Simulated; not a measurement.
The polonium ion Po+, 83 electrons, occupied as [Xe] 4f12 5d10 6s1 6p6 (not the ground configuration).

All-electron calculation, Dirac Kohn-Sham, PBEsol, spin-unpolarised, spherical densities, point nucleus; open shells fill j = l - 1/2 first. Program: a radial shooting solver on a logarithmic mesh with Libxc functionals.

Energy parts (hartree):
| part | energy |
|---|---|
| total | -22227.4565 |
| kinetic | 26130.8063 |
| electron-nucleus | -56341.8426 |
| Hartree | 8381.8485 |
| exchange-correlation | -398.2687 |

Orbitals (lengths in bohr, moments of r in powers of bohr; r(max) is where P^2 peaks; r(90%) holds 90 % of the orbital's charge):
orbital,occ.,eigenvalue (hartree),r(90%),r(max),<r^2>
1s1/2,2,-3422.747,0.0285,0.009471,0.0003354
2s1/2,2,-618.9488,0.102,0.05547,0.005018
2p1/2,2,-594.9494,0.0887,0.04041,0.003519
2p3/2,4,-504.7285,0.101,0.04837,0.004697
3s1/2,2,-151.9840,0.248,0.1562,0.03248
3p1/2,2,-141.1495,0.240,0.1453,0.02946
3p3/2,4,-120.8802,0.263,0.1613,0.03574
3d3/2,4,-103.2127,0.237,0.1250,0.02717
3d5/2,6,-98.93601,0.243,0.1293,0.02886
4s1/2,2,-36.83224,0.527,0.3493,0.1531
4p1/2,2,-32.10316,0.534,0.3463,0.1544
4p3/2,4,-26.98919,0.582,0.3780,0.1839
4d3/2,4,-19.32075,0.599,0.3677,0.1878
4d5/2,6,-18.35731,0.614,0.3772,0.1975
4f5/2,6,-8.40749,0.648,0.3279,0.2027
4f7/2,6,-8.17573,0.657,0.3321,0.2080
5s1/2,2,-7.47824,1.12,0.7410,0.6975
5p1/2,2,-5.75870,1.19,0.7700,0.7784
5p3/2,4,-4.66409,1.31,0.8407,0.9358
5d3/2,4,-2.17631,1.58,0.9376,1.308
5d5/2,6,-2.02369,1.63,0.9631,1.389
6s1/2,1,-1.12910,2.68,1.672,3.901
6p1/2,2,-0.70768,3.15,1.885,5.288
6p3/2,4,-0.56809,3.54,2.104,6.644

The highest occupied level is 6p3/2 at -15.458 eV. Summed over all electrons, <r^2> = 67.65 bohr^2, which gives a Langevin (diamagnetic) susceptibility term of -53.6 x 10^-6 cm^3/mol. The density falls to 0.001 e/bohr^3 at r = 4.33 bohr.

Run time: the calculation behind this needed 0.18 s of wall time on one thread (processor not recorded).
